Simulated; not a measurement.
Start from `BSCN` and change one atom or group to get `NCSP`.

PBE0-D4/def2-TZVP geometries, multiplicity 1. Each molecule was computed in one conformer, which needn't be the lowest.

```csv
property,`BSCN`
LUMO energy (PBE0/def2-TZVPP) / eV,-1.04
HOMO–LUMO gap (ωB97M-V/def2-TZVPP) / eV,10.53
LUMO energy (ωB97M-V/def2-TZVPP) / eV,0.89
HOMO–LUMO gap (PBE0/def2-TZVPP) / eV,6.26
"ideal-gas entropy at 298 K and 1 bar (rigid rotor, harmonic PBE0-D4/def2-TZVP) / J/(mol·K)",315
size of the dipole moment (B3LYP/def2-TZVPP) / D,2.61
```

Q: Give the same properties after the change, and the shifts. (Estimate.)

A: the program gave:
```
                                                                                  property  `NCSP`  shift
                                                        LUMO energy (PBE0/def2-TZVPP) / eV   -0.19   0.85
                                                   HOMO–LUMO gap (ωB97M-V/def2-TZVPP) / eV   10.69   0.16
                                                     LUMO energy (ωB97M-V/def2-TZVPP) / eV    1.70   0.81
                                                      HOMO–LUMO gap (PBE0/def2-TZVPP) / eV    6.59   0.33
ideal-gas entropy at 298 K and 1 bar (rigid rotor, harmonic PBE0-D4/def2-TZVP) / J/(mol·K)     329     14
                                          size of the dipole moment (B3LYP/def2-TZVPP) / D    0.68  -1.93
```

With PBE0 the HOMO rises by 0.52 eV and the LUMO rises by 0.85 eV, so the gap widens by about 0.33 eV. PBE moves the HOMO by 0.34 eV and ωB97M-V by 0.65 eV. Dipoles are sizes alone; their direction can turn.

B3LYP here is the variant with VWN-RPA as its local correlation; programs differ in this.

Positive LUMOs are unbound, so they and the gaps depend on the basis.

Wall-clock times of runs on species here (10 atoms): PBE0-D4/def2-TZVPP single point (2 runs), 3.4 to 4.5 s each; B97M-V/def2-TZVPP single point (2 runs), 12 to 15 s each; wB97M-V/def2-TZVPP single point (2 runs), 14 to 17 s each; PBE0-D4/def2-TZVP relaxation (2 runs), 50 to 71 s each; PBE0-D4/def2-TZVP vibrational analysis (2 runs), 2.4 to 3.3 min each. They ran on 2 threads of Arm Neoverse V1. The hosts were shared, and the program was a development build.
